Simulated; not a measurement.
`[OH][GeH2][CH2][SiH](O)F` + `N[SiH](O)Cl` → `[OH][GeH2][NH][SiH](O)Cl` + `C[SiH](O)F`  (ligand exchange at a Ge–C bond)

Isolated molecules relaxed with PBE0-D4/def2-TZVP; ΔE leaves out vibrations. CBS: MP2 limit from def2 TZ/QZ plus the TZ coupled-cluster correction, frozen cores. Functionals use def2-TZVPP. For Ge outer-core shells are correlated without core-valence functions, which leaves a few kJ/mol of doubt a bond. Scalar relativity is left out up to krypton. One conformer a species, not always the lowest.

| level | ΔE (kcal/mol) |
| --- | --- |
| PBE0-D4 | -3.4 |
| PBE | -3.2 |
| SCS-MP2/def2-TZVPP | -5.0 |
| HF/CBS(def2) | -6.6 |

Problem. What does CCSD(T)/CBS give? (Best estimate.)

Solution. Computed: -3.9 kcal/mol. The listed levels differ from it by 0.5, 0.7, -1.1, -2.7 kcal/mol.

Largest T1 diagnostic among the species: 0.012.

In def2-TZVPP, CCSD(T) changes the Hartree–Fock value by +1.9 kcal/mol (the triples alone add +0.1 kcal/mol) and MP2 changes it by +2.0 kcal/mol.

CCSD(T)/CBS has its own doubt, a few kJ/mol and more with outer-core shells, so smaller differences from it don't rank the levels.

Wall times of runs on species here: PBE0-D4/def2-TZVP vibrational analysis (2 runs), 1.8 to 2.2 min each. They ran on 2 threads (processor not recorded). Development build of the program.
